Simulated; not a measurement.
Rn60+, 26 electrons, occupied as [Ne] 3s2 3p4 3d8 4f2 (not the ground configuration).

Calculated with a radial shooting solver on a logarithmic mesh with Libxc functionals: scalar-relativistic Kohn-Sham, LDA (Slater exchange, Perdew-Wang correlation), spin-polarised, spherical densities, point nucleus; open shells are filled with parallel spins first (spin-orbit coupling, left out, can overturn this in heavy ions).

Energy parts (hartree):
total: -19997.9628
kinetic: 23366.7925
electron-nucleus: -45971.9554
Hartree: 2860.4492
exchange-correlation: -253.2491

Orbitals (lengths in bohr, moments of r in powers of bohr):
orbital	occ.	eigenvalue (hartree)	<r>	<r^2>	<1/r>
1s up	1	-3774.270	0.01503	0.0003149	109.4
1s down	1	-3773.927	0.01503	0.0003149	109.4
2s up	1	-805.9389	0.06298	0.004708	25.85
2s down	1	-805.3089	0.06296	0.004704	25.86
2p up	3	-706.2099	0.05767	0.004067	22.28
2p down	3	-705.5665	0.05765	0.004064	22.29
3s up	1	-295.3704	0.1579	0.02846	9.912
3s down	1	-294.1338	0.1579	0.02847	9.908
3p up	3	-266.7233	0.1590	0.02924	8.900
3p down	1	-265.4867	0.1590	0.02926	8.897
3d up	5	-241.7539	0.1426	0.02355	8.321
3d down	3	-240.5506	0.1425	0.02354	8.326
4s up	0	-149.3485	0.3057	0.1052	5.004
4s down	0	-148.3797	0.3062	0.1056	4.993
4p up	0	-138.2197	0.3142	0.1119	4.609
4p down	0	-137.2735	0.3149	0.1124	4.598
4f up	2	-120.3440	0.2752	0.08475	4.126
4f down	0	-119.2707	0.2761	0.08533	4.115

The highest occupied level is 4f up at -3274.7 eV. The configuration is held as typed, so some empty levels lie below it. The density falls to 0.001 e/bohr^3 at r = 0.75 bohr. Summed over all electrons, <r^2> = 0.5662 bohr^2, which gives a Langevin (diamagnetic) susceptibility term of -0.448 x 10^-6 cm^3/mol.

Cost: the calculation behind this took 0.23 s of wall time on one thread of Arm Neoverse N1. The host was shared with other jobs.
